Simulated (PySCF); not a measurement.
C4H10NO (SMILES CC(=[OH+])N(C)C), charge +1, singlet, at a GFN2-xTB geometry. Base run: DF-M06L/cc-pVDZ (PySCF).

The PySCF input:
```python
from pyscf import gto, scf, dft

mol = gto.M(
    atom='''
C     1.353190   -1.383048    0.198385
C     0.692474   -0.067276    0.021634
O     1.513572    0.933099   -0.086273
N    -0.600448    0.090321   -0.023499
C    -1.187576    1.412799   -0.196178
C    -1.547277   -0.997598    0.091605
H     2.429968   -1.229351    0.207262
H     1.104868   -2.062014   -0.616320
H     1.059114   -1.850034    1.137317
H     1.120790    1.814434   -0.204577
H    -2.270114    1.318564   -0.201770
H    -0.915004    2.076597    0.627285
H    -0.886556    1.857640   -1.147251
H    -2.172349   -1.028545   -0.801688
H    -1.051396   -1.954999    0.204886
H    -2.189627   -0.828594    0.956863
''',
    basis='cc-pvdz',
    charge=1,
    spin=0,
    verbose=3,
)

mf = dft.RKS(mol)
mf.xc = 'm06l'
mf = mf.density_fit(auxbasis='def2-universal-jkfit')
mf.kernel()
```

The base run was repeated with changes; each row names its change, and settings that it needs were set with it.

```csv
change,ΔE vs base (mEh),grid points,electrons on the grid
base,0.000,182536,48.00003
grids.level = 0,-55.300,12696,47.99386
grids.level = 4,0.035,327648,48.00000
grids.prune = off,0.001,286904,48.00003
"grids.atom_grid = (50, 194)",0.034,105608,48.00036
small_rho_cutoff = 0,0.000,182536,48.00003
grids.level = 7,0.026,1019304,48.00000
grids.level = 1,-1.010,55744,48.00043
grids.level = 2,0.051,120752,48.00005
grids.becke_scheme = stratmann,-0.004,182536,48.00004
"grids.atom_grid = (75, 302)",0.011,232840,48.00003
```
